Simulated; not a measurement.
Reactions of C$_{3}$H$_{9}$NSi, SMILES `C=NC[SiH2]C`.

Gas-phase electronic energies from the program, PBE0-D4/def2-TZVP geometries. CCSD(T)/CBS adds triple-zeta CCSD(T) − MP2 to the extrapolated MP2 energy (def2 sets, frozen cores). This one scheme is used for every species. Functionals use def2-TZVPP. def2 core potentials past Kr. For As, Ga, Hf, Se outer-core shells are correlated without core-valence functions, which leaves a few kJ/mol of doubt a bond. Scalar relativity is left out up to krypton. Each species was taken in one conformer, which may not be the lowest.

```tsv
reaction	CCSD(T)/CBS(def2) (kJ/mol)
`C=NC[SiH2]C` + `N[SiH3]` → `C[SiH2]N[SiH3]` + `C=NC`	?
`C=NC[SiH2]C` + `C[N](C)[Hf]([OH])([Cl])[N](C)C` → `C[O][Hf]([Cl])([N](C)C)[N](C)C` + `C=NC[SiH3]`	94
`C=NC[SiH2]C` + `CCCC(C)CC` → `CCC(C)CC(C)C` + `C=NC[SiH3]`	39
`C=NC[SiH2]C` + `BN[SiH](C)C` → `BN([SiH2]C)[SiH](C)C` + `C=NC`	?
`C=NC[SiH2]C` + `B[SeH]` → `B[Se][SiH2]C` + `C=NC`	-69
`C=NC[SiH2]C` + HCl → `C[SiH2]Cl` + `C=NC`	?
`C=NC[SiH2]C` + `CCS` → `CCS[SiH2]C` + `C=NC`	-66
`C=NC[SiH2]C` + arsine → `C[SiH2]C[AsH2]` + `C=N`	-33
`C=NC[SiH2]C` + `[SH][GaH2]` → `C[SiH2][S][GaH2]` + `C=NC`	-73
`C=NC[SiH2]C` + `[SiH3]S` → `C=NCS[SiH3]` + `C[SiH3]`	39
```

Problem. Fill in the missing values. (Estimate.)

Solution. Computed: `C=NC[SiH2]C` + `N[SiH3]` → `C[SiH2]N[SiH3]` + `C=NC`: -66.7 kJ/mol; `C=NC[SiH2]C` + `BN[SiH](C)C` → `BN([SiH2]C)[SiH](C)C` + `C=NC`: -56.3 kJ/mol; `C=NC[SiH2]C` + HCl → `C[SiH2]Cl` + `C=NC`: -107.2 kJ/mol.

Largest T1 diagnostic: 0.014, for `C[O][Hf]([Cl])([N](C)C)[N](C)C`.

Wall times of runs on species here (2 to 26 atoms): PBE0-D4/def2-TZVPP single point (25 runs), 0.2 to 16 s each on 2 to 6 threads, plus one NVIDIA H100 GPU for 6 of the runs; PBE0-D4/def2-TZVP vibrational analysis (17 runs), 1.5 s to 3.5 min each on 2 to 4 threads, plus one NVIDIA H100 GPU for one of the runs. They ran on various AMD EPYC, Arm Neoverse and Intel Xeon processors (where recorded). Some hosts and some GPUs were shared with other jobs. The program was a development build.
